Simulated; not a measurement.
One change: `O/C([SiH3])=C/S` becomes `O[SiH2]/C(O)=C/S`.

PBE0-D4/def2-TZVP geometries, multiplicity 1. Each molecule was computed in one conformer, which needn't be the lowest.

| property | `O/C([SiH3])=C/S` |
| --- | --- |
| size of the dipole moment (PBE/def2-TZVPP) / D | 1.92 |
| size of the dipole moment (B3LYP/def2-TZVPP) / D | 1.85 |
| LUMO energy (ωB97M-V/def2-TZVPP) / eV | 1.52 |
| HOMO–LUMO gap (B3LYP/def2-TZVPP) / eV | 5.85 |
| HOMO–LUMO gap (PBE/def2-TZVPP) / eV | 4.18 |
| HOMO–LUMO gap (PBE0/def2-TZVPP) / eV | 6.28 |

Q: What does the change do to each property? (Estimate.)

A: Computed: 
| property | `O[SiH2]/C(O)=C/S` | shift |
| --- | --- | --- |
| size of the dipole moment (PBE/def2-TZVPP) / D | 0.99 | -0.93 |
| size of the dipole moment (B3LYP/def2-TZVPP) / D | 0.91 | -0.94 |
| LUMO energy (ωB97M-V/def2-TZVPP) / eV | 1.28 | -0.24 |
| HOMO–LUMO gap (B3LYP/def2-TZVPP) / eV | 5.92 | 0.07 |
| HOMO–LUMO gap (PBE/def2-TZVPP) / eV | 4.26 | 0.08 |
| HOMO–LUMO gap (PBE0/def2-TZVPP) / eV | 6.35 | 0.07 |

With PBE0 the HOMO falls by 0.24 eV and the LUMO falls by 0.16 eV, so the gap widens by about 0.08 eV. PBE moves the HOMO by -0.23 eV and ωB97M-V by -0.24 eV. Dipoles are sizes alone; their direction can turn.

Positive LUMOs are unbound, so they and the gaps depend on the basis.

B3LYP here is the variant with VWN-RPA as its local correlation; programs differ in this.

Wall times of runs on species here (11 to 12 atoms): PBE0-D4/def2-TZVPP single point (2 runs), 2.2 to 3.5 s each on 2 to 4 threads, plus one NVIDIA H100 GPU for one of the runs; PBE0-D4/def2-TZVP vibrational analysis, 2.8 min on 4 threads. They ran on AMD EPYC 7R13 or Arm Neoverse V1. The hosts and some GPUs were shared, and the program was a development build.
